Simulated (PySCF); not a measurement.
CH4BrGaO. Atoms are numbered in the order given.

```xyz
8

Ga    -0.8437    -0.4987     0.0000
H     -2.3872    -0.5556     0.0000
Br     0.3663     1.4585     0.0000
O      0.1102    -1.9948     0.0000
C      1.5207    -2.1045     0.0000
H      1.8454    -2.6641     0.8939
H      1.8454    -2.6641    -0.8939
H      2.0264    -1.1222     0.0000
```
Charge 0, spin multiplicity 1.

Geometry optimised at TPSSh-D3(BJ)/def2-SVP. The structure was generated by enumeration; whether it is a known compound was not checked. Other conformers were not sampled.

These are PBE/def2-TZVP in PySCF values and carry that method's errors.

ESP charges are fitted to the potential on shells at 1.4 to 2.0 van der Waals radii. Atomic charges (e):

| atom | IAO | meta-Löwdin | ESP fit | Löwdin | Mulliken |
|---|---|---|---|---|---|
| Ga1 | (withheld) | 0.59 | 0.57 | -0.05 | 0.43 |
| H2 | -0.10 | -0.03 | -0.11 | -0.07 | -0.02 |
| Br3 | (withheld) | -0.25 | -0.24 | 0.16 | -0.27 |
| O4 | -0.55 | -0.51 | -0.38 | 0.03 | -0.31 |
| C5 | (withheld) | -0.13 | -0.03 | -0.38 | -0.20 |
| H6 | 0.15 | 0.12 | 0.07 | 0.11 | 0.12 |
| H7 | 0.15 | 0.12 | 0.07 | 0.11 | 0.12 |
| H8 | 0.13 | 0.10 | 0.04 | 0.10 | 0.12 |

Problem. Fill in the missing entries. (The exact figures need the calculation; the answer reports its results.)

Solution. 
- Ga1, IAO: 0.68
- Br3, IAO: -0.24
- C5, IAO: -0.21
